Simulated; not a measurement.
Relaxation of Ge2Si (start arrangement: linear chain, atoms in the order Ge-Si-Ge; pre-relaxed with PBE0-D3(BJ)/def2-TZVP). Method: frozen-core MP2/def2-TZVP, restricted.

Input:
```yaml
crystal:
  periodic: [false, false, false]
  atoms:
    - { symbol: Ge, position_ang: [0.0, 0.0, -2.22481] }
    - { symbol: Si, position_ang: [0.0, 0.0, 0.0] }
    - { symbol: Ge, position_ang: [0.0, 0.0, 2.22481] }
basis:
  gaussian: { orbitals: def2-TZVP }
correlation:
  method: mp2
scf:
  omitted_lower_state_checks: [cluster_reference, increment]
magnetization:
  spin_polarized: false
relax:
  f_tol: 0.004
  max_steps: 150
  escape_saddle: false
```

Output:

```
[...]
mean field: 0.52 GiB planned
mean field evaluation 1600: about -120806.7341 eV, gradient 1.4e-3 eV
mean field -120806.73413213 eV, -4439.5655936103 hartree, gradient 1.1e-9 eV, S^2 0.000000; 1 other end points of the search recorded, 0 dependent functions left out; unrestricted orbitals would lower it
23 core orbitals not correlated
reference -120806.73413213 eV, -4439.5655936103 hartree; 16, 16 occupied and 94, 94 virtual orbitals, 900 factors
densities: 0.36 GiB planned
second order -15.80328362 eV of doubles, -0.00000000 eV of singles
the calculation of the forces begins
relax step  50: F+E_penalty+E_count = -120822.53741575 eV  Δ(F+E_penalty+E_count) = +6.115e-4 eV  max|allowed force component| = 1.732e0 eV/Å  Δτ_max = 0.0001 Å  (163 SCF iters, rejected (line search))
these checks for a lower state are left out or cut short: starts, cluster_reference, orbital_swaps, neighbouring_geometries, increment
integrals: 0.12 GiB planned
900 factors; integrals over basis functions are off by at most 4.2e-4 eV
mean field: 0.52 GiB planned
mean field evaluation 1632: about -120806.7341 eV, gradient 1.1e-2 eV
mean field -120806.73414239 eV, -4439.5655939873 hartree, gradient 8.2e-6 eV, S^2 0.000000; 1 other end points of the search recorded, 0 dependent functions left out; unrestricted orbitals would lower it
23 core orbitals not correlated
reference -120806.73414239 eV, -4439.5655939873 hartree; 16, 16 occupied and 94, 94 virtual orbitals, 900 factors
densities: 0.36 GiB planned
second order -15.80340727 eV of doubles, -0.00000000 eV of singles
the calculation of the forces begins
WARN: the forces may be off by about 7e-2 eV/Å, or by more, for example where a softer rotation was missed …
relax step  51: F+E_penalty+E_count = -120822.53754965 eV  Δ(F+E_penalty+E_count) = +4.776e-4 eV  max|allowed force component| = 1.741e0 eV/Å  Δτ_max = 0.0000 Å  (246 SCF iters, rejected (line search))
these checks for a lower state are left out or cut short: starts, cluster_reference, orbital_swaps, neighbouring_geometries, increment
integrals: 0.12 GiB planned
900 factors; integrals over basis functions are off by at most 4.2e-4 eV
mean field: 0.52 GiB planned
mean field evaluation 1664: about -120806.7089 eV, gradient 1.1e0 eV
mean field -120806.73414750 eV, -4439.5655941751 hartree, gradient 2.1e-10 eV, S^2 0.000000; 1 other end points of the search recorded, 0 dependent functions left out; unrestricted orbitals would lower it
23 core orbitals not correlated
reference -120806.73414750 eV, -4439.5655941751 hartree; 16, 16 occupied and 94, 94 virtual orbitals, 900 factors
densities: 0.36 GiB planned
second order -15.80346387 eV of doubles, -0.00000000 eV of singles
the calculation of the forces begins
relax step  52: F+E_penalty+E_count = -120822.53761137 eV  Δ(F+E_penalty+E_count) = +4.159e-4 eV  max|allowed force component| = 1.732e0 eV/Å  Δτ_max = 0.0000 Å  (189 SCF iters, rejected (line search))
these checks for a lower state are left out or cut short: starts, cluster_reference, orbital_swaps, neighbouring_geometries, increment
integrals: 0.12 GiB planned
900 factors; integrals over basis functions are off by at most 4.2e-4 eV
mean field: 0.52 GiB planned
mean field evaluation 1696: about -120806.7342 eV, gradient 6.7e-4 eV
mean field evaluation 1728: about -120806.7342 eV, gradient 3.6e-4 eV
mean field -120806.73415005 eV, -4439.5655942689 hartree, gradient 2.8e-10 eV, S^2 0.000000; 1 other end points of the search recorded, 0 dependent functions left out; unrestricted orbitals would lower it
23 core orbitals not correlated
reference -120806.73415005 eV, -4439.5655942689 hartree; 16, 16 occupied and 94, 94 virtual orbitals, 900 factors
densities: 0.36 GiB planned
second order -15.80349392 eV of doubles, -0.00000000 eV of singles
the calculation of the forces begins
relax step  53: F+E_penalty+E_count = -120822.53764397 eV  Δ(F+E_penalty+E_count) = +3.833e-4 eV  max|allowed force component| = 1.732e0 eV/Å  Δτ_max = 0.0000 Å  (189 SCF iters, rejected (line search))
Unfinished report: …
this run last wrote the structure of step 31 to last_step.txt
Error: geometry relaxation stalled after 53 steps at max|allowed force component| = 6.75e-1 eV/Å: a line search along the steepest descent rejected every trial down to a displacement of 9.4e-6 Å, where the energy changed by +3.83e-4 eV against the -1.27e-5 eV the forces predict — the energy disagrees with the forces at that scale, which further steps cannot mend; in a Gaussian basis set `accuracy: high`, else tighten `scf.convergence` (under a hybrid functional on plane waves `scf.exx.energy_threshold` too), narrow the smearing (`scf.occupations.width`), refine the k-mesh (`kpoints`) and, where the input allows it, the basis (`basis.ecutwfc`)
```

The run did not converge; its last values are not results. Cause: geometry relaxation stalled after 53 steps at max|allowed force component| = 6.75e-1 eV/Å: a line search along the steepest descent rejected every trial down to a displacement of 9.4e-6 Å, where the energy changed by +3.83e-4 eV against the -1.27e-5 eV the ….
